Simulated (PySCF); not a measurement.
Here is a job for PySCF.
```python
from pyscf import gto, scf, dft

mol = gto.M(
    atom='''
Si    1.844347    0.778114   -0.032315
Si    0.164165   -0.812706   -0.092287
Si   -1.998435   -0.015297    0.118937
H     3.199017    0.233124   -0.147584
H     1.701845    1.753556   -1.117068
H     1.816064    1.543718    1.217351
H     0.413797   -1.824509    0.949779
H     0.276432   -1.592490   -1.337797
H    -2.320290    0.952466   -0.933897
H    -2.193734    0.681556    1.393588
H    -3.034216   -1.048978    0.054940
''',
    basis='sto-3g',
    charge=0,
    spin=0,
    verbose=4,
)

mf = dft.RKS(mol)
mf.xc = 'blyp'
mf.kernel()
```

### Question
Give the Mulliken (on the basis functions themselves) charges in atom order at the level BLYP/STO-3G run with PySCF.

### Answer
Si1 0.38, Si2 0.26, Si3 0.38, H4 -0.12, H5 -0.13, H6 -0.13, H7 -0.13, H8 -0.13, H9 -0.13, H10 -0.13, H11 -0.12

### Question
What HOMO-LUMO gap does BLYP/STO-3G give?

### Answer
9.14 eV

### Question
What number of basis functions does BLYP/STO-3G give?

### Answer
35

### Question
Estimate the total energy that BLYP/STO-3G returns for this input.

### Answer
-863.0987 Eh
